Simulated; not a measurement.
Reactions of CH$_{3}$F$_{2}$In (`F[CH](F)[InH2]`).

Isolated molecules relaxed with PBE0-D4/def2-TZVP; ΔE leaves out vibrations. CBS: MP2 limit from def2 TZ/QZ plus the TZ coupled-cluster correction, frozen cores. This one scheme is used for every species. DFT in def2-TZVPP. B3LYP here is the variant with VWN-RPA as its local correlation; programs differ in this. def2 core potentials past Kr. For Br, In outer-core shells are correlated without core-valence functions, which leaves a few kJ/mol of doubt a bond. Scalar relativity is left out up to krypton. Each species was taken in one conformer, which may not be the lowest. Close contacts that the SMILES don't draw, and that count in the energies: In···O 2.47 Å in `CO[SiH2][CH](F)[InH2]`.

| reaction | CCSD(T)/CBS(def2) (kJ/mol) |
| --- | --- |
| `F[CH](F)[InH2]` + H₂ → `[InH3]` + `FCF` | -64 |
| `F[CH](F)[InH2]` + H₂ → `F[CH2][InH2]` + H–F | -84 |
| `F[CH](F)[InH2]` + HBr → `[Br][InH2]` + `FCF` | -201 |
| `F[CH](F)[InH2]` + `CO[SiH3]` → `CO[SiH2][CH](F)[InH2]` + H–F | -101 |
| `F[CH](F)[InH2]` + `[SiH3][SiH3]` → `FC(F)[SiH2][SiH3]` + `[InH3]` | ? |

Problem. Fill in the missing values. (An estimate is asked.)

Solution. The program gave: `F[CH](F)[InH2]` + `[SiH3][SiH3]` → `FC(F)[SiH2][SiH3]` + `[InH3]`: -11.8 kJ/mol.

Largest T1 diagnostic: 0.014, for `[InH3]`.

Wall-clock times of runs on species here: PBE0-D4/def2-TZVP vibrational analysis (11 runs), 0.15 s to 2.7 min each. They ran on 2 to 4 threads of various AMD EPYC, Arm Neoverse and Intel Xeon processors (where recorded), plus one NVIDIA H100 GPU for one of the runs. Some shared hosts and GPUs; development build.
